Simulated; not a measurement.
Born–Oppenheimer molecular dynamics of ClH₃Sn (5 atoms, charge 0, multiplicity 1). It starts from a relaxed structure.

The calculation used an electronic-structure code, RKS BLYP-D4/def2-TZVP.

| Quantity | Value |
| --- | --- |
| ensemble | NVT, Nosé–Hoover chain |
| time step | 0.5 fs |
| steps asked | 150 |
| set temperature | 500 K |
| thermostat | time constant 20 fs, chain length 3 |
| seed | 283970 |

Frames 0.5 fs apart, positions in Å, forces in eV/Å.

Velocities at 30.0 fs (Å/ps):

```
Sn 0.35 0.60 0.05
H -22.03 -14.93 -9.06
Cl 0.59 -0.65 -0.26
H -28.86 -19.75 10.46
H -10.68 -13.24 1.35
```

```xyz
5
Properties=species:S:1:pos:R:3:forces:R:3 time_fs=30.0 energy_less_start_eV=0.221 T=337
Sn -0.050 0.000 0.019 -1.06 -1.41 -0.79
H -0.051 -0.034 1.695 0.19 0.02 0.64
Cl 2.190 0.003 -0.772 -0.10 -0.08 0.01
H -0.808 1.384 -0.598 -0.05 0.34 -0.18
H -1.066 -1.502 -0.538 1.01 1.13 0.31
5
Properties=species:S:1:pos:R:3:forces:R:3 time_fs=30.5 energy_less_start_eV=0.240 T=295
Sn -0.050 0.001 0.019 -1.08 -1.49 -0.83
H -0.062 -0.042 1.691 0.20 0.03 0.70
Cl 2.190 0.003 -0.772 -0.11 -0.08 0.02
H -0.823 1.375 -0.593 -0.05 0.39 -0.20
H -1.070 -1.507 -0.537 1.04 1.15 0.31
5
Properties=species:S:1:pos:R:3:forces:R:3 time_fs=31.0 energy_less_start_eV=0.253 T=270
Sn -0.050 0.001 0.019 -1.09 -1.55 -0.84
H -0.072 -0.049 1.689 0.22 0.03 0.73
Cl 2.190 0.002 -0.773 -0.12 -0.07 0.03
H -0.837 1.366 -0.588 -0.05 0.42 -0.22
H -1.072 -1.510 -0.535 1.05 1.16 0.30
5
Properties=species:S:1:pos:R:3:forces:R:3 time_fs=31.5 energy_less_start_eV=0.258 T=263
Sn -0.050 0.001 0.019 -1.11 -1.57 -0.83
H -0.082 -0.057 1.688 0.23 0.04 0.74
Cl 2.191 0.002 -0.773 -0.13 -0.06 0.03
H -0.853 1.358 -0.584 -0.04 0.44 -0.23
H -1.071 -1.510 -0.533 1.05 1.15 0.29
5
Properties=species:S:1:pos:R:3:forces:R:3 time_fs=32.0 energy_less_start_eV=0.255 T=276
Sn -0.050 0.001 0.019 -1.11 -1.57 -0.79
H -0.092 -0.064 1.690 0.24 0.05 0.71
Cl 2.191 0.002 -0.773 -0.15 -0.05 0.04
H -0.868 1.351 -0.580 -0.02 0.45 -0.23
H -1.068 -1.507 -0.529 1.04 1.12 0.27
5
Properties=species:S:1:pos:R:3:forces:R:3 time_fs=32.5 energy_less_start_eV=0.246 T=306
Sn -0.049 0.002 0.019 -1.12 -1.53 -0.73
H -0.101 -0.072 1.693 0.25 0.06 0.66
Cl 2.191 0.001 -0.773 -0.16 -0.04 0.04
H -0.884 1.345 -0.577 0.00 0.44 -0.22
H -1.062 -1.501 -0.525 1.02 1.07 0.25
5
Properties=species:S:1:pos:R:3:forces:R:3 time_fs=33.0 energy_less_start_eV=0.231 T=352
Sn -0.049 0.002 0.019 -1.12 -1.47 -0.64
H -0.110 -0.079 1.697 0.27 0.08 0.58
Cl 2.191 0.001 -0.773 -0.17 -0.03 0.05
H -0.900 1.341 -0.575 0.04 0.42 -0.20
H -1.054 -1.493 -0.521 0.98 1.01 0.21
5
Properties=species:S:1:pos:R:3:forces:R:3 time_fs=33.5 energy_less_start_eV=0.212 T=409
Sn -0.049 0.002 0.019 -1.12 -1.38 -0.53
H -0.118 -0.086 1.704 0.28 0.09 0.49
Cl 2.192 0.001 -0.773 -0.18 -0.02 0.05
H -0.916 1.337 -0.572 0.08 0.38 -0.18
H -1.043 -1.482 -0.516 0.93 0.92 0.17
5
Properties=species:S:1:pos:R:3:forces:R:3 time_fs=34.0 energy_less_start_eV=0.191 T=473
Sn -0.049 0.002 0.019 -1.10 -1.25 -0.40
H -0.126 -0.093 1.711 0.29 0.11 0.37
Cl 2.192 0.000 -0.773 -0.19 -0.01 0.06
H -0.931 1.334 -0.571 0.13 0.34 -0.16
H -1.030 -1.469 -0.510 0.87 0.81 0.13
5
Properties=species:S:1:pos:R:3:forces:R:3 time_fs=34.5 energy_less_start_eV=0.170 T=537
Sn -0.049 0.002 0.019 -1.08 -1.09 -0.25
H -0.133 -0.101 1.719 0.31 0.13 0.25
Cl 2.192 0.000 -0.773 -0.19 0.00 0.06
H -0.947 1.331 -0.569 0.18 0.30 -0.13
H -1.014 -1.453 -0.504 0.78 0.66 0.07
5
Properties=species:S:1:pos:R:3:forces:R:3 time_fs=35.0 energy_less_start_eV=0.153 T=593
Sn -0.049 0.002 0.018 -1.03 -0.89 -0.09
H -0.139 -0.107 1.728 0.32 0.16 0.13
Cl 2.192 -0.001 -0.774 -0.20 0.01 0.06
H -0.963 1.330 -0.568 0.24 0.24 -0.09
H -0.997 -1.436 -0.498 0.67 0.49 0.00
5
Properties=species:S:1:pos:R:3:forces:R:3 time_fs=35.5 energy_less_start_eV=0.141 T=634
Sn -0.049 0.002 0.018 -0.96 -0.66 0.08
H -0.144 -0.114 1.738 0.33 0.18 0.00
Cl 2.193 -0.001 -0.774 -0.21 0.02 0.07
H -0.978 1.329 -0.567 0.30 0.19 -0.06
H -0.977 -1.418 -0.491 0.54 0.27 -0.09
```

Of the whole run (75 fs, mean temperature of the second half 560 K): The conserved energy stayed within 0.48 meV per atom of its start (net change 0.16 meV per atom), so the integration is sound. The mean temperature of the second half is 12 % above the set value. A run of 0.075 ps of so small a system gives no equilibrium averages.

The run took 2.9 min on 2 threads of Arm Neoverse V2, on a shared host, peak memory 0.16 GiB.
